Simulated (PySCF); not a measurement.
# Dipole moment and polarisability of Si(CCH)Me3

Si(CCH)Me3, C5H10Si.
Geometry (PBE0-D3(BJ)/def2-SVP, Å), atoms numbered from 1 in this order:
```xyz
16
C5H10Si angstrom
Si    -0.0020   -0.0015   -0.0528
C      0.0070   -0.0140    1.7971
C      0.0087   -0.0256    3.0149
H      0.0066   -0.0373    4.0903
C      1.7780   -0.0005   -0.6493
H      1.8180   -0.0412   -1.7495
H      2.3219   -0.8723   -0.2542
H      2.3064    0.9075   -0.3208
C     -0.8922    1.5504   -0.6234
H     -0.8881    1.6176   -1.7231
H     -0.4010    2.4503   -0.2230
H     -1.9388    1.5552   -0.2830
C     -0.8991   -1.5405   -0.6460
H     -1.9276   -1.5703   -0.2549
H     -0.3817   -2.4521   -0.3099
H     -0.9506   -1.5600   -1.7460
```

Level: CAM-B3LYP/def2-SVPD (PySCF), static field, nuclei fixed, core orbitals frozen in the response. The polarisability tensor in these axes (au):

```
x   77.65  0.00  0.04
y    0.00 77.70 -0.19
z    0.04 -0.19 98.67
```

Question: What are the eigenvalues, a third of the trace, and Δα (Δα² = ½Σ(αi − αj)² over the three pairs)?

Answer: Principal values 77.65, 77.69 and 98.67 au; mean 84.67 au = 12.55 Å³ = 13.96 × 10⁻⁴⁰ C²·m²/J; Δα = 21.00 au (25 % of the mean).

Question: What is the dipole moment, and where does it point?

Answer: (-0.01, -0.01, -0.42) D, 0.42 D in size, pointing from the negative to the positive side. Measured along this direction, the outermost atoms are H4 at the negative end and H16, H10 and H6 at the positive end.

Question: How large is μ²/3kT at 250 K beside α?

Answer: In Gaussian units μ²/3kT = 1.73 Å³ against 12.55 Å³, a ratio of 0.14; the Debye molar polarisation (4π/3)N_A(α + μ²/3kT) is 36.0 cm³/mol, leaving out the vibrational part.

Question: What depolarisation ratio follows for Rayleigh scattering of linearly polarised light, taking the static tensor?

Answer: ρ = 3Δα²/(45ᾱ² + 4Δα²) = 1323.3/(322633 + 1764.3) = 0.00408.

Question: Sum over states: ᾱ = Σ f/ω², ω in Eh. What share falls to these 10 lowest TDDFT singlets (eV, f)? 6.06, 0.0000; 6.33, 0.0022; 6.33, 0.0022; 7.71, 0.0912; 7.71, 0.0908; 8.28, 0.0102; 8.28, 0.0103; 8.41, 0.5621; 8.52, 0.0001; 8.62, 0.0383.

Answer: They add up to 8.84 au, 10.4 % of the 84.67 au; the largest single term is 5.89 au, from the state at 8.41 eV. Terms in order: 0.00, 0.04, 0.04, 1.14, 1.13, 0.11, 0.11, 5.89, 0.00, 0.38 au. Higher excitations give the rest. The strengths listed sum to 0.807.

Question: Find the Langevin capture rate constant for NH4+ (18.034 u) meeting this molecule (98.055 u), k = 2.342 × 10⁻⁹ cm³/s × √(α in Å³ / reduced mass in u).

Answer: The reduced mass is 15.23 u, so k = 2.13 × 10⁻⁹ cm³/s. The formula leaves out the permanent dipole, which adds to the capture rate.

Isolated species at its PBE0-D3(BJ)/def2-SVP geometry, gas phase.

The run behind these numbers computed excited states as well. Time: 1.7 min wall (grids of density and orbitals included); peak memory 0.98 GiB. Hardware: one thread of an Intel Xeon at 2.50 GHz, shared host.
